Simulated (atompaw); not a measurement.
## Pseudopotential generation for europium: PAW (atompaw), PBE, scalar-relativistic.

atompaw 4.2.0.5 input, output lines left out:

```
Eu 63
GGA-PBE scalarrelativistic loggrid 2001 logderivrange -5 5 251
6 6 5 4 0 0
6 0 1.75
6 1 0
5 2 0
4 3 7
0 0 0
c
c
c
c
v
v
c
c
c
v
v
c
c
v
v
3
2.60 2.15 2.00 1.45
n
n
y
0.85
n
y
0.15
n
modrrkj vanderbiltortho besselshape
4 0.5 vpsmatchnc
2.15
2.60
2.50
2.60
2.60
2.60
1.05
1.05
```

(1) Is a potential produced?

Answers

(1) No. atompaw 4.2.0.5 stopped with "atompaw: The overlap operator has at least one negative eigenvalue!": the overlap operator built from these waves and projectors is not positive definite.

The atompaw run behind this lasted 23 s of wall time on one thread (processor not recorded).
